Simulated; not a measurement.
Reaction (redistribution): `CO[SiH](C)[SeH]` + `[OH][Hf]([F])([Cl])[Cl]` → `[OH][Hf]([F])([Cl])[SeH]` + `CO[SiH](C)Cl`

Program: an electronic-structure code. Geometries: PBE0-D4/def2-TZVP. ΔE: electronic, gas phase. CBS: MP2 limit from def2 TZ/QZ plus the TZ coupled-cluster correction, frozen cores. Functionals use def2-TZVPP. B3LYP here is the variant with VWN-RPA as its local correlation; programs differ in this. def2 core potentials past Kr. For Hf, Se outer-core shells are correlated without core-valence functions, which leaves a few kJ/mol of doubt a bond. Scalar relativity is left out up to krypton. One conformer a species, not always the lowest.

```tsv
level	ΔE (eV)
B2PLYP	0.20
r2SCAN	0.22
B3LYP	0.21
CCSD(T)/def2-TZVPP	0.19
```

Q: What does CCSD(T)/CBS give? (Estimate.)

A: Computed: +0.20 eV. The listed levels differ from it by 0.00, 0.02, 0.01, -0.01 eV.

Largest T1 diagnostic among the species: 0.015.

CCSD(T)/CBS has its own doubt, a few kJ/mol and more with outer-core shells, so smaller differences from it don't rank the levels.

Wall-clock times of runs on species here: PBE0-D4/def2-TZVP vibrational analysis (2 runs), 77 s to 2.3 min each. They ran on 2 to 4 threads (processor not recorded). Development build of the program.
